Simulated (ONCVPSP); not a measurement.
## neptunium: variants of one ONCV potential

Base potential:

```json
{
 "Element": "Np (Z = 93)",
 "Generator": "ONCVPSP 4.0.1",
 "Type": "optimised norm-conserving Vanderbilt (ONCV)",
 "Functional": "PW91",
 "Relativity": "fully relativistic",
 "Frozen core": "[Xe] 4f14 5d10",
 "Valence charge": "15",
 "Reference configuration": "5f4 6s2 6p6 6d1 7s1.5 7p0.5",
 "Partial waves": "6s+7s: rc 2.70 bohr, ncon 5, nbas 9, qcut 4.7 1/bohr, 2 projectors; 6p+7p: rc 2.80 bohr, ncon 4, nbas 7, qcut 4.3 1/bohr, 3 projectors, debl 2 Ha; 6d: rc 3.50 bohr, ncon 3, nbas 7, qcut 5 1/bohr, 2 projectors, debl 3.3 Ha; 5f: rc 1.55 bohr, ncon 4, nbas 8, qcut 12.5 1/bohr, 2 projectors, debl 3.4 Ha",
 "Local potential": "polynomial inside 1.00 bohr (lpopt 5, dvloc0 2 Ha)",
 "Core correction": "Teter function fitted to the true core (icmod 2), fcfact 0.6"
}
```

Open shells are filled in proportion to 2j + 1.

All-electron outer shells of the reference configuration (PW91, scalar-relativistic, ld1.x):

| shell | level (eV) | outermost node (bohr) | outermost maximum (bohr) |
| --- | --- | --- | --- |
| 5p | -218.15 | 0.40 | 0.69 |
| 5d | -105.43 | 0.42 | 0.78 |
| 6s | -50.76 | 0.76 | 1.32 |
| 6p | -24.77 | 0.87 | 1.58 |
| 5f | -5.04 | 0.43 | 1.02 |
| 7s | -4.82 | 1.71 | 3.38 |
| 6d | -2.88 | 1.05 | 2.35 |
| 7p | -1.50 | 2.17 | 4.85 |

Cutoffs, loose and tight: the cutoffs (Ha) at which the residual kinetic energy of the hardest occupied pseudo-wave falls to 1 and 0.1 mHa per electron. They do not see the model core or the augmentation charge, which bear on the density cutoff. Test errors are all-electron minus pseudo excitation energies from the reference, over the configurations 5f4 6s2 6p6 6d1 7s2 7p0; 5f4 6s2 6p6 6d1 7s1 7p0; 5f4 6s2 6p6 6d1 7s0 7p0; 5f5 6s2 6p6 6d1 7s0 7p0. A dash means not determined; rows that change the core or the reference have their own tests. The largest error is taken over the tests solved by every variant that gives reliable tests at all: 5f4 6s2 6p6 6d1 7s0 7p0; 5f4 6s2 6p6 6d1 7s1 7p0; 5f4 6s2 6p6 6d1 7s2 7p0.

A true bound ghost makes a file unfit for plane-wave use even where its test errors are small: the radial tests pick states by their node count and pass the ghost by.

| change | outcome | cutoff, loose | cutoff, tight | bound ghosts | GHOST(+) flags above zero | largest test error (meV) |
| --- | --- | --- | --- | --- | --- | --- |
| base | generated | 52 Ha | 60 Ha | s, p3/2, p1/2, f5/2 | d5/2, d3/2 | -1.0 |
| local potential polynomial inside 1.00 bohr (lpopt 5, dvloc0 -2 Ha) | generated | 52 Ha | 60 Ha | s, p3/2, p1/2 | s, d5/2, d3/2 | -0.9 |
| local potential polynomial inside 1.00 bohr (lpopt 5, dvloc0 0 Ha) | generated | 52 Ha | 60 Ha | s, p3/2, p1/2 | d5/2, d3/2 | -1.3 |
| local potential polynomial inside 1.00 bohr (lpopt 5, dvloc0 0.5 Ha) | generated | 52 Ha | 60 Ha | s, p3/2, p1/2 | d5/2, d3/2 | -1.6 |
| local potential polynomial inside 1.00 bohr (lpopt 5, dvloc0 3 Ha) | generated | 52 Ha | 60 Ha | s, p3/2, p1/2 | d5/2, d3/2 | -1.2 |
| local potential polynomial inside 1.00 bohr (lpopt 5, dvloc0 5 Ha) | generated | 52 Ha | 60 Ha | s, p3/2 | d5/2, p1/2, d3/2 | -0.6 |
| local potential polynomial inside 1.00 bohr (lpopt 5, dvloc0 6 Ha) | generated | 52 Ha | 60 Ha | s, p3/2 | d5/2, p1/2, d3/2 | -0.9 |
| local potential polynomial inside 1.00 bohr (lpopt 5, dvloc0 8 Ha) | generated | 52 Ha | 60 Ha | s | p3/2, d5/2, p1/2, d3/2 | -1.0 |
| local potential polynomial inside 1.00 bohr (lpopt 5, dvloc0 9.5 Ha) | generated | 52 Ha | 60 Ha | s | p3/2, d5/2, p1/2, d3/2 | -1.1 |

Reading the sweep of the dvloc0 (base included, trends over the rows without a ghost): Bound ghosts are found at -2, 0, 0.5, 2, 3, 5, 6, 8, 9.5 Ha. Every judged row has one, so this setting neither creates nor removes them.

Cost: 9 timed runs behind this took 9.9 to 11 s of wall time each (median 11 s), on one thread (processor not recorded).
